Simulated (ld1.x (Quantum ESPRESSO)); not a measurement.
## Pseudopotential generation for O (Z = 8): TM, PBE, scalar-relativistic.

ld1.x (Quantum ESPRESSO) 7.5 was run on this input:

```
&input
   title='O', zed=8., rel=1, dft='PBE', iswitch=3,
   config='[He] 2s1.5 2p4.5 3d-2',
   nld=3, rlderiv=1.90, eminld=-4.0, emaxld=5.0, deld=0.02
 /
 &inputp
   pseudotype=2, tm=.true., lloc=-1, rcloc=0.80,
   nlcc=.false.,
   file_pseudopw='O.UPF', file_wfcaegen='ae.wfc', file_wfcncgen='nc.wfc', file_beta='beta', file_chi='chi'
 /
3
2S  1  0   1.50   0.00  0.70  0.70  0.0
2P  2  1   4.50   0.00  1.75  1.75  0.0
3D  3  2  -2.00   0.30  1.70  1.70  0.0
 &test
   configts(1)='2s1.5 2p4.5'
 /
```

Command:

```bash
ld1.x < O.in > O.out
```

Output (shortened: banner, matrices, multipoles, cross overlaps and the repeated all-electron block are left out):

```
Program LD1 v.7.5
     --------------------------- All-electron run ----------------------------

     O
     scalar relativistic calculation

     atomic number is  8.00
     dft =PBE   lsd =0 sic =0 latt =0  beta=0.20 tr2=1.0E-14
     Exchange-correlation= PBE
                           (   1   4   3   4   0   0   0)
     mesh =1095 r(mesh) =  99.04343 a.u. xmin = -7.00 dx = 0.01250
     1 Ry =  13.60569312 eV, c = 137.03599908

     n l     nl                  e(Ry)          e(Ha)          e(eV)
     1 0     1S 1( 2.00)       -37.8564       -18.9282      -515.0628
     2 0     2S 1( 1.50)        -1.7783        -0.8891       -24.1950
     2 1     2P 1( 4.50)        -0.6795        -0.3397        -9.2448

     final scf error:  2.3E-15 reached in  24 iterations

     Etot =    -149.455090 Ry,     -74.727545 Ha,   -2033.440084 eV

     Ekin =     149.241889 Ry,      74.620945 Ha,    2030.539344 eV
     Encl =    -354.916873 Ry,    -177.458437 Ha,   -4828.890058 eV
     Eh   =      72.698799 Ry,      36.349400 Ha,     989.117553 eV
     Exc  =     -16.478905 Ry,      -8.239452 Ha,    -224.206922 eV

     normalization and overlap integrals

     s(1S/1S) =  1.000000  <r> =   0.1995  <r2> =    0.0538  r(max) =   0.1298
     s(2S/2S) =  1.000000  <r> =   1.1384  <r2> =    1.5771  r(max) =   0.8677
     s(2P/2P) =  1.000000  <r> =   1.2615  <r2> =    2.1199  r(max) =   0.8151

     ------------------------ End of All-electron run ------------------------

     --------------------- Generating NC pseudopotential ---------------------

      Generating local potential from pseudized AE potential:
      Matching radius rcloc =   0.8000

      Local pseudo, rcloc= 0.795 Estimated cut-off energy=    38.08 Ry

      Wfc   2S  rcut= 0.702  Using Troullier-Martins method

      Wfc   2P  rcut= 1.769  Using Troullier-Martins method

      Wfc   3D  rcut= 1.683  Using Troullier-Martins method

     ------------------- End of pseudopotential generation -------------------

     Computing logarithmic derivative in   1.89521
     Computing logarithmic derivative in   1.89521
     Computing the partial wave expansion
     R is outside the sphere for l=    0 j= 0.00
     R is outside the sphere for l=    1 j= 0.00
     R is outside the sphere for l=    2 j= 0.00

     ---------------------- Testing the pseudopotential ----------------------

     O
     scalar relativistic calculation

     atomic number is  8.00   valence charge is  6.00
     dft =PBE   lsd =0 sic =0 latt =0  beta=0.20 tr2=1.0E-14
     mesh =1095 r(mesh) =  99.04343 xmin = -7.00 dx = 0.01250

     n l     nl             e AE (Ry)        e PS (Ry)    De AE-PS (Ry)
     1 0     2S   1( 1.50)       -1.77830       -1.77832        0.00003
     2 1     2P   1( 4.50)       -0.67948       -0.67949        0.00000

     eps = 3.3E-15  iter =  6

     Etot =    -149.455090 Ry,     -74.727545 Ha,   -2033.440084 eV
     Etotps =   -30.472331 Ry,     -15.236165 Ha,    -414.597184 eV

     Ekin =      21.135421 Ry,      10.567710 Ha,     287.562050 eV
     Encl =     -71.314038 Ry,     -35.657019 Ha,    -970.276919 eV
     Ehrt =      26.622259 Ry,      13.311129 Ha,     362.214284 eV
     Ecxc =      -6.393119 Ry,      -3.196559 Ha,     -86.982810 eV
     Epseu=      -0.522854 Ry,      -0.261427 Ha,      -7.113789 eV

     ---------------------- End of pseudopotential test ----------------------
```

Generation and configuration tests took about 0.7 s on one core of a shared server CPU.
